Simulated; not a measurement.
K4+, 15 electrons, occupied as [Ne] 3s2 3p3.

All-electron calculation, non-relativistic Kohn-Sham, PBE, spin-polarised, spherical densities, point nucleus; open shells are filled with parallel spins first. Program: a radial shooting solver on a logarithmic mesh with Libxc functionals.

Energy parts (eV):
| part | energy |
|---|---|
| total | -16176.416 |
| kinetic | 16162.283 |
| electron-nucleus | -37483.747 |
| Hartree | 6003.237 |
| exchange-correlation | -858.189 |

Orbitals (lengths in bohr, moments of r in powers of bohr; r(90%) holds 90 % of the orbital's charge):
orbital  occ.  eigenvalue (eV)  r(90%)      <r^4>
1s up       1        -3571.094   0.145  0.0002048
1s down     1        -3570.183   0.145  0.0002047
2s up       1        -413.9214   0.606    0.05728
2s down     1        -413.1001   0.605    0.05678
2p up       3        -343.8648   0.578    0.04822
2p down     3        -342.6939   0.577    0.04777
3s up       1         -91.1121    1.73      3.768
3s down     1         -85.7820    1.75      3.963
3p up       3         -73.3501    1.86      5.013
3p down     0         -68.2188    1.90      5.439

The highest occupied level is 3p up at -73.350 eV. The electron density at the nucleus is 4555 e/bohr^3. The spin density at the nucleus is -0.3915 e/bohr^3 (1s -0.6700, 2s 0.2108, 3s 0.0676), a Fermi contact field of -20.5 T. Summed over all electrons, <r^2> = 9.740 bohr^2, which gives a Langevin (diamagnetic) susceptibility term of -7.71 x 10^-6 cm^3/mol. Spin moment in Bohr magnetons: 3. The density falls to 0.001 e/bohr^3 at r = 2.71 bohr. Virial ratio -V/T = 2.00087.

The calculation behind this took 0.14 s of wall time on one thread (processor not recorded).
